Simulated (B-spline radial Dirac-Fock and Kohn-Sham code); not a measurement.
Ionisation energies of radon ions, computed and tabulated

These are calculated numbers from a radial B-spline solver; the model is Dirac-Fock energy differences between relaxed states, corrected for Breit and QED terms. Each value is the difference of the configuration-average energies of two neighbouring ions in their tabulated ground configurations. The model has no electron correlation. NIST's values refer to the lowest levels; many for high charge states are themselves semi-empirical or theoretical. Where a p, d or f shell is open in either ion the computed value averages over both j values and all terms, while the table refers to the lowest levels; that difference holds spin-orbit splitting (largest in heavy or highly charged ions), term energies where several electrons share open shells, and correlation, and it can reach 10 % or more.

```
  ion           configuration  computed (eV)  NIST (eV)         kind  NIST − computed (eV)
Rn¹⁷⁺           [Xe] 4f14 5d1          362.9    367 ± 3  theoretical                 +4.09
Rn¹⁸⁺               [Xe] 4f14          487.6   488 ± 25  theoretical                 +0.38
Rn¹⁹⁺  [Kr] 4d10 4f14 5s2 5p5          515.7   520 ± 30  theoretical                 +4.29
Rn²⁰⁺  [Kr] 4d10 4f14 5s2 5p4          544.2   550 ± 30  theoretical                 +5.84
Rn²¹⁺  [Kr] 4d10 4f14 5s2 5p3          573.0   580 ± 30  theoretical                 +7.03
Rn²²⁺  [Kr] 4d10 4f14 5s2 5p2          602.1   640 ± 30  theoretical                +37.88
Rn²³⁺  [Kr] 4d10 4f14 5s2 5p1          631.6   680 ± 30  theoretical                +48.37
Rn²⁴⁺      [Kr] 4d10 4f14 5s2          741.3   760 ± 40  theoretical                +18.71
Rn²⁵⁺      [Kr] 4d10 4f14 5s1          775.0   800 ± 40  theoretical                +24.98
Rn²⁶⁺          [Kr] 4d10 4f14          902.2   850 ± 40  theoretical                -52.21
Rn²⁷⁺          [Kr] 4d10 4f13          957.1   920 ± 50  theoretical                -37.08
Rn²⁸⁺          [Kr] 4d10 4f12         1013.1   980 ± 50  theoretical                -33.08
Rn²⁹⁺          [Kr] 4d10 4f11         1070.2  1050 ± 50  theoretical                -20.20
Rn³⁰⁺          [Kr] 4d10 4f10         1128.4  1110 ± 60  theoretical                -18.44
Rn³¹⁺           [Kr] 4d10 4f9         1187.8  1180 ± 60  theoretical                 -7.77
Rn³²⁺           [Kr] 4d10 4f8         1248.2  1250 ± 60  theoretical                 +1.81
Rn³³⁺           [Kr] 4d10 4f7         1309.7  1310 ± 70  theoretical                 +0.30
```

Problem. Where in this range is the largest relative jump, and why?

Solution. From Rn¹⁷⁺ (362.9 eV) to Rn¹⁸⁺ (487.6 eV), a factor of 1.34. The configuration goes from [Xe] 4f14 5d1 to [Xe] 4f14, so the next electron comes out of a deeper subshell.
